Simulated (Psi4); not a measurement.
Here is a job for Psi4.
```
memory 2 GB

molecule {
1 2
O     2.61718484    0.51914830   -0.01082416
C     1.42622774    0.28290845   -0.00589860
C     0.41173671    1.35470827    0.04155026
C    -0.89730690    1.09504462    0.04696421
C    -1.42622774   -0.28290845    0.00589860
O    -2.61718484   -0.51914830    0.01082416
C    -0.41173671   -1.35470827   -0.04155026
C     0.89730690   -1.09504462   -0.04696421
H     0.79604929    2.36494929    0.07169503
H    -1.63787548    1.88215271    0.08176126
H    -0.79604929   -2.36494929   -0.07169503
H     1.63787548   -1.88215271   -0.08176126
}

set {
  basis 6-31g
  reference uhf
}

energy('mp2')
print_variables()
```

Problem. What does this run give for the SCF-reference <S^2>, nuclear repulsion energy?

Solution. 
```yaml
SCF-reference <S^2>: 0.877
nuclear_repulsion_energy: 323.8259 Eh
```

The <S^2> belongs to the state on which the SCF converged, which isn't shown to be the lowest. The nuclear repulsion energy depends only on the geometry.

Problem. Roughly what does it cost on one core?

Solution. very roughly 12 core-seconds.
